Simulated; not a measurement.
Reactions of `[CH3][InH][Cl]`.

Gas-phase electronic energies from the program, PBE0-D4/def2-TZVP geometries. CCSD(T)/CBS adds triple-zeta CCSD(T) − MP2 to the extrapolated MP2 energy (def2 sets, frozen cores). This one scheme is used for every species, atoms too. No spin–orbit coupling; open shells (•) take unrestricted orbitals. Spin–orbit coupling would lower the free atoms: a little for Cl. Elements past krypton have def2 core potentials. For In, Mg outer-core shells are correlated without core-valence functions, so the limit isn't a true one: a few kJ/mol of doubt a bond, and 10 to 20 or more in all where bonds break to atoms. Each species was taken in one conformer, which may not be the lowest.

Order these by ΔE at CCSD(T)/CBS, lowest first. (Best estimate.)
A. `[CH3][InH][Cl]` + `C=C(F)CCl` → `C=[C](F)[InH][CH3]` + `ClCCl`
B. `[CH3][InH][Cl]` + Cl• → `[CH3][In][Cl]`• + HCl
C. `[CH3][InH][Cl]` + `CCOC#N` → `CC[O][In]([CH3])[Cl]` + `C#N`
D. `[CH3][InH][Cl]` + `C[CH2][MgH]` → `C[CH](C)[MgH]` + `[Cl][InH2]`
E. `[CH3][InH][Cl]` + `C#[C][In]([Cl])[Cl]` → `C#[C][InH][Cl]` + `[CH3][In]([Cl])[Cl]`
F. `[CH3][InH][Cl]` + HCl → `[Cl][InH][Cl]` + CH₄
G. `[CH3][InH][Cl]` + `CC(C)N` → `CC(C)[NH][InH][Cl]` + CH₄
H. `[CH3][InH][Cl]` + H• → `[CH3][In][Cl]`• + H₂

H (-1.61 eV), B (-1.50 eV), F (-1.38 eV), C (-1.17 eV), G (-0.43 eV), E (-0.14 eV), D (+0.47 eV), A (+2.07 eV).

Largest T1 diagnostic: 0.016, for `[CH3][In][Cl]`•.

Wall times of runs on species here (2 to 15 atoms): PBE0-D4/def2-TZVP relaxation (20 runs), 0.15 s to 2.5 min each on 2 to 4 threads, plus one NVIDIA H100 GPU for 2 of the runs; PBE0-D4/def2-TZVP vibrational analysis (18 runs), 0.15 s to 6.2 min each on 2 to 4 threads. They ran on various AMD EPYC, Arm Neoverse and Intel Xeon processors (where recorded). Some hosts and some GPUs were shared, so the times are rough. The program was a development build.
